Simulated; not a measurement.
All-electron atom: Ho III in [Xe] 4f11 (the NIST ground configuration). Calculated with a radial shooting solver on a logarithmic mesh with Libxc functionals: Dirac Kohn-Sham, PBE, spin-unpolarised, spherical densities, point nucleus; open shells fill j = l - 1/2 first.

Unscreened Slater integrals over Kohn-Sham orbitals (hartree). Large and small components are both included.

integral            value
F0(4f7/2,4f7/2)    1.1129
F2(4f7/2,4f7/2)   0.51145
F4(4f7/2,4f7/2)   0.31768
F6(4f7/2,4f7/2)   0.22768
F0(4f7/2,4f5/2)    1.1239
F2(4f7/2,4f5/2)   0.51726
F4(4f7/2,4f5/2)   0.32143
G2(4f7/2,4f5/2)   0.51597
G4(4f7/2,4f5/2)   0.32067
G6(4f7/2,4f5/2)   0.22987
F0(4f7/2,5p3/2)   0.69870
F2(4f7/2,5p3/2)   0.23707
G2(4f7/2,5p3/2)   0.13007
G4(4f7/2,5p3/2)  0.098091
F0(4f7/2,5p1/2)   0.73921
G4(4f7/2,5p1/2)   0.11366
F0(4f5/2,4f5/2)    1.1350
F2(4f5/2,4f5/2)   0.52328
F4(4f5/2,4f5/2)   0.32534
F0(4f5/2,5p3/2)   0.70169
F2(4f5/2,5p3/2)   0.23508
G2(4f5/2,5p3/2)   0.12642
G4(4f5/2,5p3/2)  0.095795
F0(4f5/2,5p1/2)   0.74268
G2(4f5/2,5p1/2)   0.14851
F0(5p3/2,5p3/2)   0.58417
F2(5p3/2,5p3/2)   0.31348
F0(5p3/2,5p1/2)   0.60397
G2(5p3/2,5p1/2)   0.32004
F0(5p1/2,5p1/2)   0.62656

Timing: the calculation behind this took 0.23 s of wall time on one thread of Arm Neoverse N1. The host was shared, so the time is rough.
